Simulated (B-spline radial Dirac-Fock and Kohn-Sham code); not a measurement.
## Kohn-Sham estimates against Dirac-Fock for the levels of Fm⁴⁸⁺

System: the Fm⁴⁸⁺ ion, configuration [Kr] 4d10 4f6.

The density-functional columns are spherical, spin-unpolarised Dirac-Kohn-Sham results without Breit or QED terms: −ε is minus the orbital energy of the initial state and ΔSCF the difference of two total energies. The reference in the last column comes from relaxed Dirac-Fock hole states (ΔSCF) with Breit and QED corrections and a finite nucleus. All numbers are from a radial atomic solver, in eV; a selection of levels is shown. For the 1s level of heavy atoms much of the gap between ΔSCF and the reference is the Breit and QED part, -991.7 eV here; for other levels the error of the functional can be larger.

```
level    LDA −ε  LDA ΔSCF  Dirac-Fock
   1s  144205.6  145124.5    144124.6
   2s   29564.1   29766.2     29774.2
2p1/2   28715.3   28975.3     28833.5
2p3/2   22871.7   23068.3     23055.8
   3s    9214.7    9292.7      9359.6
3p1/2    8819.6    8903.2      8934.9
3p3/2    7429.6    7501.9      7547.5
3d3/2    6809.6    6893.4      6901.7
3d5/2    6541.4    6621.8      6637.5
   4s    3845.8    3887.2      3925.1
4p1/2    3663.1    3705.0      3728.2
4p3/2    3242.7    3280.7      3308.4
4d3/2    2957.2    2996.4      3002.2
4d5/2    2878.1    2916.3      2923.9
   4f    2507.9    2549.4      2547.0
```

Values without a named source are computed, but for edge energies of neutral atoms, which are taken from tables.
